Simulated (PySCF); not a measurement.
**How methods differ on the ionisation energy of Np⁶⁸⁺**

Np⁶⁸⁺ [Ar] 3d7 (4F) → Np⁶⁹⁺ [Ar] 3d6 (5D), as a difference of total energies. Computed with PySCF 2.14 in an uncontracted even-tempered set (17 s from 21 bohr⁻², ratio 2.5; 13 p from 27 bohr⁻², ratio 2.5; 7 d from 27 bohr⁻², ratio 2.5; 4 f from 110 bohr⁻², ratio 2.7; 3 g from 160 bohr⁻², ratio 2.7), with scalar relativity by spin-free X2C-1e. Correlated levels: outer shells: [Ne] frozen; virtual orbitals above 40 to 60 times the deepest correlated orbital energy dropped. The calculations carry no spin-orbit coupling.

```tsv
method	ionisation energy (eV)
UHF	8209.1
LDA	8206.8
PBE	8208.8
PBE0	8209.4
r2SCAN	8211.7
M06	8206.8
B2PLYP	8210.0
MP2 (outer shells)	8210.3
SCS-MP2 (outer shells)	8210.5
```

Spin-orbit coupling is strong in these open shells (close to jj coupling). The scalar numbers leave it out and a first-order estimate fails, so it can dominate the gap to the real levels.

Breit and QED terms and the two-electron picture change are absent.

For comparison: 8130 ± 50 eV (theoretical estimate listed by NIST; NIST Atomic Spectra Database, ionization energies).
